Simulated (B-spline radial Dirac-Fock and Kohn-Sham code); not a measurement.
# Satellites and hypersatellites of the K lines of Pa⁵²⁺

System: the Pa⁵²⁺ ion in the configuration [Kr] 4d3.

The run's input, task.json:

```json
{"items": [{
  "Z": 91,
  "q": 52,
  "cfg": [[1, 0, 2], [2, 0, 2], [2, 1, 6], [3, 0, 2], [3, 1, 6], [3, 2, 10], [4, 0, 2], [4, 1, 6], [4, 2, 3]],
  "A": 231,
  "rrms": 5.6995,
  "do": ["binding", "quiet", "double"]
}]}
```

Run with: `python xray_run.py task.json out`

The computed values come from an atomic code on a B-spline grid: Dirac-Fock (average of configuration) total-energy differences with a finite nucleus, the Breit interaction including its frequency dependence, and self-energy and vacuum-polarisation corrections. Each two-hole energy is an average over J within one jj subconfiguration, not an observable level; in light atoms, where LS coupling holds, the j-resolved values are not observed lines, and for a K spectator the Kα1 hypersatellite is nearly forbidden. No correlation.

Lines without a spectator: Kα2 (K-L2) 92285.5 eV, Kα1 (K-L3) 95872.5 eV, Kβ3 (K-M2) 107684.1 eV, Kβ1 (K-M3) 108541.6 eV. Shifts in eV with one spectator hole (a dash: not computed, or left out as unreliable):

```csv
spectator hole,Kα2,Kα1,Kβ3,Kβ1
K (1s),+1375.1,+1543.1,+1803.6,+1845.5
L2 (2p1/2),+193.9,+280.1,–,+490.6
L3 (2p3/2),+112.2,+136.4,+310.7,–
M2 (3p1/2),–,+50.1,+89.5,+107.4
M3 (3p3/2),+20.23,–,+65.5,+69.8
M4 (3d3/2),+6.50,+4.22,–,–
M5 (3d5/2),-0.13,+6.09,–,–
```
